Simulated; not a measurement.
Values are calculated unless marked as measured or tabulated.
The phosphorus ion P9+, configuration [He] 2s1 2p2 3p1 (not the ground configuration).

Code: a radial shooting solver on a logarithmic mesh with Libxc functionals. Model: Dirac Kohn-Sham, PBEsol, spin-unpolarised, spherical densities, finite nucleus; open shells fill j = l - 1/2 first; Fermi nuclear charge, rms radius 3.1889 fm.

Energy parts (eV):
part                      energy
total                  -7655.129
kinetic                 7695.833
electron-nucleus      -16398.580
Hartree                 1411.501
exchange-correlation    -363.884

Orbitals (lengths in bohr, moments of r in powers of bohr; <r^-3> diverges for s and p1/2):
| orbital | occ. | eigenvalue (eV) | <r^-3> | <r^4> |
|---|---|---|---|---|
| 1s1/2 | 2 | -2451.532 | - | 0.0005251 |
| 2s1/2 | 1 | -453.0738 | - | 0.1027 |
| 2p1/2 | 2 | -417.3970 | - | 0.07515 |
| 2p3/2 | 0 | -416.0583 | 88.86 | 0.07608 |
| 3p1/2 | 1 | -160.3874 | - | 3.039 |
| 3p3/2 | 0 | -160.0730 | 20.79 | 3.063 |

The highest occupied level is 3p1/2 at -160.39 eV. The configuration is held as typed, so some empty levels lie below it. The electron density at the nucleus is 2325 e/bohr^3. The density falls to 0.001 e/bohr^3 at r = 2.14 bohr.

The run behind this took 0.05 s (wall time) on one thread (processor not recorded).
